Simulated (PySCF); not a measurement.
C3H7BFN, SMILES C=C(C)B(N)F. Atoms are numbered in the order given.

```xyz
13

C      1.3392    -1.3646     0.0000
C      0.1251    -0.7881     0.0000
C     -1.1423    -1.6087     0.0000
B      0.0263     0.7779     0.0000
N     -1.1964     1.4625     0.0000
F      1.1558     1.5157     0.0000
H      2.2509    -0.7604     0.0000
H      1.4680    -2.4536     0.0000
H     -1.7637    -1.3837     0.8851
H     -1.7637    -1.3837    -0.8851
H     -0.9385    -2.6907     0.0000
H     -2.0945     0.9980     0.0000
H     -1.2497     2.4743     0.0000
```

The structure is a stationary point at B3LYP-D3(BJ)/def2-SVP. The structure was generated by enumeration, and PubChem lists no compound with its InChIKey, so it may never have been made. The values are those of a single conformer.

The numbers are results of B3LYP/def2-TZVP in PySCF, not measurements.

ESP charges are fitted to the potential on shells at 1.4 to 2.0 van der Waals radii. Atomic charges (e):

| atom | meta-Löwdin | ESP fit | Löwdin |
|---|---|---|---|
| C1 | -0.23 | -0.57 | -0.14 |
| C2 | -0.09 | ? | -0.15 |
| C3 | -0.32 | -0.50 | -0.26 |
| B4 | 0.40 | 0.55 | -0.80 |
| N5 | -0.48 | ? | 0.06 |
| F6 | -0.33 | ? | 0.29 |
| H7 | 0.12 | ? | 0.13 |
| H8 | 0.11 | ? | 0.12 |
| H9 | 0.11 | 0.13 | 0.13 |
| H10 | 0.11 | 0.13 | 0.13 |
| H11 | 0.11 | 0.15 | 0.12 |
| H12 | 0.24 | 0.39 | 0.18 |
| H13 | 0.24 | 0.42 | 0.18 |

Complete the blanks. (The exact figures need the calculation; the answer reports its results.)


- C2, ESP fit: 0.21
- N5, ESP fit: -1.01
- F6, ESP fit: -0.29
- H7, ESP fit: 0.19
- H8, ESP fit: 0.21

Computed Mayer and Wiberg (Löwdin basis) orders of the bonds:
```json
[
 {"bond": "C1–C2", "Mayer": "1.83", "Wiberg": "1.98"},
 {"bond": "C2–C3", "Mayer": "0.88", "Wiberg": "1.21"},
 {"bond": "C2–B4", "Mayer": "1.02", "Wiberg": "1.09"},
 {"bond": "B4–N5", "Mayer": "1.34", "Wiberg": "1.82"},
 {"bond": "B4–F6", "Mayer": "1.11", "Wiberg": "1.97"},
 {"bond": "C1–H7", "Mayer": "0.96", "Wiberg": "0.88"},
 {"bond": "C1–H8", "Mayer": "0.96", "Wiberg": "0.89"},
 {"bond": "C3–H9", "Mayer": "0.97", "Wiberg": "0.89"},
 {"bond": "C3–H10", "Mayer": "0.97", "Wiberg": "0.89"},
 {"bond": "C3–H11", "Mayer": "0.97", "Wiberg": "0.90"},
 {"bond": "N5–H12", "Mayer": "0.92", "Wiberg": "0.90"},
 {"bond": "N5–H13", "Mayer": "0.91", "Wiberg": "0.89"}
]
```
